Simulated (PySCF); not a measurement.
# Assigning NMR signals

Mapped SMILES: `[CH3:1][O:2][c:3]1[cH:4][c:5]([CH3:6])[pH:7][c:8]1[CH3:9]`. Each H is labelled by its parent atom.

[PySCF: PBE0-D3(BJ)/def2-SVP structure; PBE0/pcSseg-1 with gauge-including orbitals; fast rotation and ring inversion assumed for equivalent nuclei; a single conformation; no relativistic terms; in vacuum]

Referencing at the same level of theory: TMS for 13C (σ = 184.41 ppm) and 1H (σ = 31.27 ppm).

**Question.** Assign these signals to the numbered atoms. 13C{1H} NMR (computed): δ 162.1 (C), 153.7 (C), 131.3 (CH), 113.5 (C), 56.3 (CH3), 20.7 (CH3), 12.2 (CH3).

**Answer.** 
```tsv
δ (ppm)	atoms	environment	reason
162.1	C3	unsaturated ring carbon	–
153.7	C5	unsaturated ring carbon	–
131.3	C4	unsaturated ring CH	–
113.5	C8	unsaturated ring carbon	–
56.3	C1	methyl carbon bonded to O	pulled downfield by the heteroatom
20.7	C6	methyl carbon on an unsaturated ring	aliphatic region, no heteroatom directly attached
12.2	C9	methyl carbon on an unsaturated ring	–
```

**Question.** Assign these signals to the numbered atoms. 1H NMR (600 MHz, computed): δ 6.58 (m, 1H), 5.07 (m, 1H), 3.72 (s, 3H), 2.29 (m, 3H), 2.03 (m, 3H).

**Answer.** 
| δ (ppm) | atoms | environment | reason |
| --- | --- | --- | --- |
| 6.58 | H(C4) | hydrogen on a unsaturated ring CH | – |
| 5.07 | H(P7) | hydrogen on a ring phosphorus | – |
| 3.72 | H(C1) | hydrogen on a methyl carbon bonded to O | its carbon carries O, which withdraws density |
| 2.29 | H(C6) | hydrogen on a methyl carbon on an unsaturated ring | – |
| 2.03 | H(C9) | hydrogen on a methyl carbon on an unsaturated ring | – |

Splittings by 31P in the carbon and heteronuclear signals aren't shown, as no couplings were computed. Shifts are as computed. Against solution values, carbons near 30 ppm lie about +2 ppm off and those near 130 ppm about +5 ppm. Of 1309 compounds with measured shifts, 239 miss one by over three times the rms of a fit or turn the order of signals round; such compounds aren't used in these exercises. Multiplicities follow the n + 1 count of equivalent neighbours, as no J values were calculated; m marks all less simple cases, F and P coupling included.

The PBE0/pcSseg-1 NMR shielding run behind this (20 atoms in its input) took 52 s of wall time on one thread of Arm Neoverse V1, with a peak memory of 0.96 GiB. The host was shared with other jobs, which can slow a run.
